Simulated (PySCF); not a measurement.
tert-butylbenzene, C₁₀H₁₄.
Atom-mapped SMILES: `[CH3:1][C:2]([CH3:3])([CH3:4])[c:5]1[cH:6][cH:7][cH:8][cH:9][cH:10]1` (hydrogens: H11, H12, H13 on C1; H14, H15, H16 on C3; H17, H18, H19 on C4; H20 on C6; H21 on C7; H22 on C8; H23 on C9; H24 on C10)

Computed geometry: GFN2-xTB, gas phase.

(1) List the bond lengths, angles and torsions at this level.

Answers

(1) 
```
                   bond  length (Å)     order
    C1–C2, C2–C3, C2–C4       1.534    single
                  C2–C5       1.521    single
          C5–C6, C5–C10       1.391  aromatic
          C6–C7, C9–C10       1.384  aromatic
           C7–C8, C8–C9       1.383  aromatic
C1–H11 and 8 like bonds       1.088    single
        C6–H20, C10–H24       1.079    single
         C7–H21, C9–H23       1.081    single
                 C8–H22       1.080    single
```

Bonds in one row agree within 0.01 Å and their mean is given. Orders are formal, as drawn. A selection of angles:
```
    angle  degrees
 C1–C2–C3    109.7
 C1–C2–C4    108.2
 C1–C2–C5    109.1
 C4–C2–C5    112.6
 C2–C5–C6    122.9
C2–C5–C10    119.5
C6–C5–C10    117.6
 C5–C6–C7    121.2
 C6–C7–C8    120.5
 C7–C8–C9    119.1
```

Dihedral angles: C1–C2–C5–C6 -120° (anticlinal).

The 6-membered ring C5–C6–C7–C8–C9–C10 has internal angles of 117.6° to 121.4° (sum 720°, against 720° for a flat polygon); it is planar, 0.00 Å rms from its mean plane, widest ring torsion 0°. The 10 C–C bonds span 1.382 Å (C7–C8, aromatic) to 1.535 Å (C1–C2, drawn single), a spread of 0.153 Å. Of the pairs four or more bonds apart, C4···H20 is among the closest relative to their van der Waals radii: 2.49 Å, 86 % of the sum of Bondi's values.

Point group: Cs (tolerance 0.08 Å). Not checked by GFN2-xTB frequencies.

The PBE0/pcSseg-1 NMR shielding run behind this (24 atoms in its input) took 52 s of wall time on one thread (processor not recorded).
